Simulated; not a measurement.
C6H14N2Ni⁻, that is Ni(dadMe)Me2 with one electron more. The state is a doublet with charge -1. Geometry PBE-D4/def2-SVP, that of the neutral singlet; atoms count from 1.

```xyz
23

Ni    0.089    0.306    0.500
N    -1.344   -0.048   -0.769
C    -2.742    0.302   -0.625
C    -0.994   -0.840   -1.760
C     0.401   -1.181   -1.802
N     1.108   -0.763   -0.775
C     2.537   -0.993   -0.772
H    -3.109   -0.034    0.366
H    -3.378   -0.144   -1.420
H    -2.858    1.405   -0.641
H    -1.721   -1.224   -2.501
H     0.848   -1.743   -2.644
H     2.873   -1.605   -1.636
H     3.067   -0.018   -0.795
H     2.841   -1.488    0.172
C     1.437    0.278    1.868
H     1.790   -0.774    1.958
H     1.130    0.630    2.872
H     2.291    0.909    1.534
C    -0.896    1.567    1.563
H    -1.479    2.216    0.873
H    -0.282    2.220    2.215
H    -1.609    1.021    2.220
```

The highest occupied level of the charge -1 doublet lies above zero (up to 0.34 eV). By energy differences its removal costs 1.22 eV (vertical, to the charge 0 singlet, at PBE0-D4/def2-TZVP); self-interaction error and the lack of diffuse functions both raise the level.

**Question.** Estimate the Mulliken populations from the PBE0/def2-TZVP orbitals of the program.

**Answer.** 
```json
{"atom": "Ni1", "charge (e)": "0.18", "spin (α − β)": "0.10", "d electrons": "8.68"}
{"atom": "N2", "charge (e)": "-0.06", "spin (α − β)": "0.33", "d electrons": "–"}
{"atom": "C3", "charge (e)": "-0.28", "spin (α − β)": "-0.03", "d electrons": "–"}
{"atom": "C4", "charge (e)": "-0.11", "spin (α − β)": "0.14", "d electrons": "–"}
{"atom": "C5", "charge (e)": "-0.12", "spin (α − β)": "0.14", "d electrons": "–"}
{"atom": "N6", "charge (e)": "-0.05", "spin (α − β)": "0.33", "d electrons": "–"}
{"atom": "C7", "charge (e)": "-0.27", "spin (α − β)": "-0.02", "d electrons": "–"}
{"atom": "H8", "charge (e)": "0.11", "spin (α − β)": "0.02", "d electrons": "–"}
{"atom": "H9", "charge (e)": "0.07", "spin (α − β)": "0.00", "d electrons": "–"}
{"atom": "H10", "charge (e)": "0.10", "spin (α − β)": "0.02", "d electrons": "–"}
{"atom": "H11", "charge (e)": "0.03", "spin (α − β)": "-0.01", "d electrons": "–"}
{"atom": "H12", "charge (e)": "0.03", "spin (α − β)": "-0.01", "d electrons": "–"}
{"atom": "H13", "charge (e)": "0.07", "spin (α − β)": "0.00", "d electrons": "–"}
{"atom": "H14", "charge (e)": "0.10", "spin (α − β)": "0.02", "d electrons": "–"}
{"atom": "H15", "charge (e)": "0.11", "spin (α − β)": "0.01", "d electrons": "–"}
{"atom": "C16", "charge (e)": "-0.66", "spin (α − β)": "-0.02", "d electrons": "–"}
{"atom": "H17", "charge (e)": "0.06", "spin (α − β)": "0.00", "d electrons": "–"}
{"atom": "H18", "charge (e)": "0.08", "spin (α − β)": "0.00", "d electrons": "–"}
{"atom": "H19", "charge (e)": "0.06", "spin (α − β)": "0.00", "d electrons": "–"}
{"atom": "C20", "charge (e)": "-0.64", "spin (α − β)": "-0.02", "d electrons": "–"}
{"atom": "H21", "charge (e)": "0.06", "spin (α − β)": "0.00", "d electrons": "–"}
{"atom": "H22", "charge (e)": "0.08", "spin (α − β)": "0.00", "d electrons": "–"}
{"atom": "H23", "charge (e)": "0.06", "spin (α − β)": "0.00", "d electrons": "–"}
```
Mulliken values and Mayer orders depend strongly on the basis.

**Question.** Where does the spin sit?

**Answer.** Summed by element: Ni 0.10, N 0.66, C 0.19, H 0.05, of 1 unpaired in all. Largest on single atoms: N2 0.33, N6 0.33, C5 0.14.

**Question.** And the Mayer bond orders between bonded heavy atoms (over 0.3)?

**Answer.** Ni1–N2 0.57 (1.95 Å); Ni1–N6 0.56 (1.95 Å); Ni1–C16 0.72 (1.92 Å); Ni1–C20 0.71 (1.92 Å); N2–C3 1.00 (1.45 Å); N2–C4 1.49 (1.32 Å); C4–C5 1.41 (1.44 Å); C5–N6 1.50 (1.31 Å); N6–C7 0.99 (1.45 Å).
